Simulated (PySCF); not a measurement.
**Mt¹⁰⁷⁺ (meitnerium, charge +107): Hartree-Fock from Schrödinger to Dirac-Coulomb-Breit**

Occupied: 1s1/2. Hartree-Fock calculated with PySCF 2.14 in an uncontracted even-tempered set (15 s from 43 bohr⁻², ratio 2.7; 14 p from 51 bohr⁻², ratio 2.7), Gaussian nucleus throughout. NR is non-relativistic, sf-X2C the spin-free one-electron X2C Hamiltonian, X2C adds the bare one-electron spin-orbit term, X2C-SNSO screens it by Boettger's factors, DC is four-component Dirac-Coulomb, and the Gaunt and Breit terms are added at first order (total energies over the DC spinors, levels after relaxing the spinors in that mean field). QED terms are absent. Levels marked empty are virtual spinors of this ion.

```
   level (eV)         NR     sf-X2C        X2C   X2C-SNSO
        1s1/2  -159767.7  -197146.0  -197146.0  -197146.0
2s1/2 (empty)   -39232.0   -51035.5   -51035.5   -51035.5
2p1/2 (empty)   -39030.2   -42883.9   -50880.9   -50766.3
2p3/2 (empty)   -39030.2   -42883.9   -40581.5   -40600.0
3s1/2 (empty)   -17335.3   -21372.4   -21372.4   -21372.4
```

**Question.** Where do the four-component calculations put these levels?

**Answer.** 1s1/2: DC -197522.8, DC+Gaunt -196923.0, DC+Breit -196923.0; 2s1/2 (empty): DC -51093.9, DC+Gaunt -51017.8, DC+Breit -51027.6; 2p1/2 (empty): DC -50775.1, DC+Gaunt -50619.7, DC+Breit -50636.0; 2p3/2 (empty): DC -40621.1, DC+Gaunt -40563.5, DC+Breit -40580.2; 3s1/2 (empty): DC -21388.9, DC+Gaunt -21368.5, DC+Breit -21371.3 (eV).

| Hamiltonian | E (hartree) | E − E(DC) (hartree) | CPU seconds |
| --- | --- | --- | --- |
| NR | -11810.5976 | 2802.1214 | 0.37 |
| sf-X2C | -14598.7778 | 13.9411 | 0.23 |
| X2C | -14598.7778 | 13.9411 | 0.23 |
| X2C-SNSO | -14598.7778 | 13.9411 | 0.23 |
| DC | -14612.7190 | 0.0000 | 4.1 |
| DC+Gaunt | -14590.5528 | 22.1662 | 6.4 |
| DC+Breit | -14590.5528 | 22.1662 | 62 |

Weight of the small component: 1s1/2 0.193, 2s1/2 0.0499, 2p1/2 0.0501, 2p3/2 0.0399, 3s1/2 0.0210.

Koopmans' value for the highest occupied level at DC+Breit: 196923.0 eV, against an ionisation energy of 196392 ± 14 eV (theoretical estimate listed by NIST; NIST Atomic Spectra Database, ionization energies); the former lacks relaxation, correlation, QED and recoil.

The whole ladder took 74 s of wall time on 1 thread of Neoverse-N1 (shared host), launched as `OMP_NUM_THREADS=1 python relrun2.py TASK.json OUT` (a driver that calls PySCF for each Hamiltonian).
